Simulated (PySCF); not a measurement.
**Finite-field polarisability of S⁺ (sulfur, charge +1)**

[Ne] 3s2 3p3, high-spin 4S determinant. All numbers are calculated (PySCF 2.14, the spin-free X2C one-electron Hamiltonian (Gaussian nucleus), in aug-cc-pVDZ-DK (5s4p2d, 27 functions)). Frozen: [Ne]. Energy changes in a uniform field (μhartree):

```
axis  F (au)        HF       MP2      CCSD   CCSD(T)
   x  0.0043  -101.549   -97.856   -97.163   -97.349
   x  0.0086  -406.243  -391.478  -388.703  -389.449
```

**Question.** Derive α along x at CCSD(T) from the two fields.

**Answer.** With ΔE = −αF²/2 − γF⁴/24, α = −(16 ΔE(F) − ΔE(2F))/(6F²) = 10.53 bohr³.

**Question.** And the mean polarisability at each level?

**Answer.** HF 10.98, MP2 10.58, CCSD 10.51, CCSD(T) 10.53 bohr³.

A double-zeta set is small for polarisabilities.
